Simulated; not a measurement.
Reaction (cleavage of the Si–Si bond): `[SiH3][SiH2][GaH2]` + `NC(=O)S` → `O=C(S)N[SiH3]` + `[SiH3][GaH2]`

Isolated molecules relaxed with PBE0-D4/def2-TZVP; ΔE leaves out vibrations. CCSD(T)/CBS is the MP2 limit (def2-TZVPP, def2-QZVPP) plus CCSD(T) − MP2 in def2-TZVPP, frozen cores. Functionals use def2-TZVPP. B3LYP here is the variant with VWN-RPA as its local correlation; programs differ in this. For Ga outer-core shells are correlated without core-valence functions, which leaves a few kJ/mol of doubt a bond. Scalar relativity is left out up to krypton. Each species was taken in one conformer, which may not be the lowest.

```
             level  ΔE (kJ/mol)
          B3LYP-D4        -39.1
           ωB97X-V        -40.0
   CCSD/def2-TZVPP        -44.9
CCSD(T)/def2-TZVPP        -43.4
```

Question: What does CCSD(T)/CBS give? (An estimate is asked.)

Answer: The calculation gave: -42.5 kJ/mol. The listed levels differ from it by 3.4, 2.5, -2.4, -0.9 kJ/mol.

Largest T1 diagnostic among the species: 0.015.

In def2-TZVPP, CCSD(T) changes the Hartree–Fock value by +12.8 kJ/mol (the triples alone add +1.5 kJ/mol) and MP2 changes it by +7.3 kJ/mol. From PBE to PBE0 (25 % exact exchange), in def2-TZVPP and without D4, ΔE moves by −5.2 kJ/mol.

CCSD(T)/CBS has its own doubt, a few kJ/mol and more with outer-core shells, so smaller differences from it don't rank the levels.

Wall times of runs on species here (7 to 10 atoms): PBE0-D4/def2-TZVPP single point (4 runs), 1.4 to 4.9 s each; wB97X-V/def2-TZVPP single point (4 runs), 3.8 to 14 s each; PBE0-D4/def2-TZVP relaxation (4 runs), 7.5 to 63 s each; CCSD(T)/def2-TZVPP single point (4 runs), 14 s to 2.3 min each. They ran on 2 to 4 threads of Arm Neoverse V1 or Arm Neoverse V2 (where recorded). Some hosts were shared with other jobs. The program was a development build.
